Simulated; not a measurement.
Results of a calculation; reference values are marked as such.
Th, 90 electrons, occupied as [Rn] 6d1.75 7s2 7p0.25 (fractional occupations, a model configuration).

Level of theory: scalar-relativistic Kohn-Sham, AM05, spin-unpolarised, spherical densities, point nucleus (a radial shooting solver on a logarithmic mesh with Libxc functionals).

Energy parts (hartree):
| part | energy |
|---|---|
| total | -26434.8642 |
| kinetic | 30843.4857 |
| electron-nucleus | -66708.8610 |
| Hartree | 9871.3043 |
| exchange-correlation | -440.7932 |

Orbitals (lengths in bohr, moments of r in powers of bohr):
orbital  occ.  eigenvalue (hartree)      <r^2>
1s          2             -4041.957  0.0002782
2s          2             -749.5891   0.004170
2p          6             -627.1466   0.003691
3s          2             -187.8770    0.02672
3p          6             -153.7131    0.02845
3d         10             -123.1321    0.02365
4s          2             -47.22557     0.1242
4p          6             -36.05975     0.1444
4d         10             -24.50945     0.1583
4f         14             -12.13435     0.1610
5s          2             -10.43195     0.5427
5p          6              -7.02242     0.6911
5d         10              -3.36293     0.9799
6s          2              -1.71283      2.618
6p          6              -0.87952      3.939
7s          2              -0.17260      18.09
6d       1.75              -0.12770      11.22
7p       0.25              -0.05149      39.50

The highest occupied level is 7p at -1.401 eV. Summed over all electrons, <r^2> = 115.0 bohr^2, which gives a Langevin (diamagnetic) susceptibility term of -91.1 x 10^-6 cm^3/mol.

Run time: the run behind this took 0.14 s (wall time) on one thread (processor not recorded).
